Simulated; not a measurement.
Basis-set series for CH₄ClNOSi. Charge 0, multiplicity 1. The bonds changed during the relaxation, so this is another structure than the one it started from. The structure was optimised at the PBE0-D4/def2-TZVP level. It is one conformer, not always the lowest.

```xyz
9

O    -1.3115   -0.8981    0.9827
C    -0.3954   -0.0011    0.6780
N     0.8480   -0.3789    0.4518
Si    0.6620   -0.2247   -1.5280
Cl    1.1666    1.8624   -1.6342
H    -0.8834   -1.7677    0.9941
H    -0.7395    1.0244    0.7832
H     1.5016    0.3838    0.6085
H    -0.8484    0.0001   -1.3361
```

```csv
functional,basis,functions,energy (Eh),HOMO (eV),LUMO (eV)
PBE0-D4,def2-SVP,98,-919.35532,-6.15,-1.46
PBE0-D4,def2-QZVPP,431,-919.85039,-6.31,-1.62
ωB97M-V,def2-SVP,98,-919.70552,-8.01,0.67
ωB97M-V,def2-QZVPP,431,-920.20397,-8.22,0.36
```

(1) Give the rows for def2-TZVPP. (Estimate.)

Answers

(1) Computed: 
```
functional       basis  functions  energy (Eh)  HOMO (eV)  LUMO (eV)
   PBE0-D4  def2-TZVPP        233   -919.81771      -6.27      -1.56
   ωB97M-V  def2-TZVPP        233   -920.17279      -8.18       0.47
```

Positive LUMOs are unbound and depend on the basis.

Wall-clock times of runs on this molecule (9 atoms): PBE0-D4/def2-SVP single point, 0.95 s; PBE0-D4/def2-QZVPP single point, 7.5 s; wB97M-V/def2-TZVPP single point, 10 s; PBE0-D4/def2-TZVP vibrational analysis, 1.9 min. They ran on 4 threads of Arm Neoverse V1. The hosts were shared, so the times are rough. The program was a development build.
